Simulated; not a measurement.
All-electron atom: U3+ in [Hg] 5f(up 1.5, down 1.5) 7s2 6p(up 2, down 2) (fractional occupations, a model configuration).

Method: scalar-relativistic Kohn-Sham, LDA (Slater exchange, Perdew-Wang correlation), spin-polarised, spherical densities, point nucleus; computed with a radial shooting solver on a logarithmic mesh with Libxc functionals.

Energy parts (hartree):
part                       energy
total                 -27961.8659
kinetic                32921.0980
electron-nucleus      -70732.2230
Hartree                10306.1400
exchange-correlation    -456.8809

Orbitals (lengths in bohr, moments of r in powers of bohr; <r^-3> diverges for s and p1/2; r(max) is where P^2 peaks; r(90%) holds 90 % of the orbital's charge):
orbital  occ.  eigenvalue (hartree)      <r^2>  r(90%)    r(max)  <r^-3>
1s          2             -4265.026  0.0002615  0.0253  0.008119       -
2s          2             -798.4586   0.003909  0.0895   0.04829       -
2p          6             -663.3557   0.003498  0.0874   0.04128   47500
3s          2             -202.4594    0.02505   0.217    0.1367       -
3p          6             -164.9809    0.02688   0.228    0.1395   11520
3d         10             -132.5353    0.02237   0.214    0.1140    1280
4s          2             -52.43457     0.1157   0.458    0.3044       -
4p          6             -40.19664     0.1353   0.498    0.3255    3030
4d         10             -27.91281     0.1476   0.530    0.3286   306.7
4f         14             -14.88222     0.1473   0.550    0.2852   68.47
5s          2             -12.57164     0.4962   0.940    0.6323       -
5p          6              -8.77698     0.6327    1.07    0.7033   720.8
5d         10              -4.79877     0.8825    1.28    0.7964   59.29
5f          3              -1.23968      2.132    2.10     1.048   6.207
6s          2              -2.88424      2.315    2.04     1.337       -
6p          4              -1.92473      3.353    2.47     1.579   130.2
7s          2              -0.93441      10.66    4.34     2.924       -

The highest occupied level is 7s at -25.427 eV. Summed over all electrons, <r^2> = 64.42 bohr^2, which gives a Langevin (diamagnetic) susceptibility term of -51 x 10^-6 cm^3/mol.

The run behind this took 0.47 s (wall time) on one thread (processor not recorded).
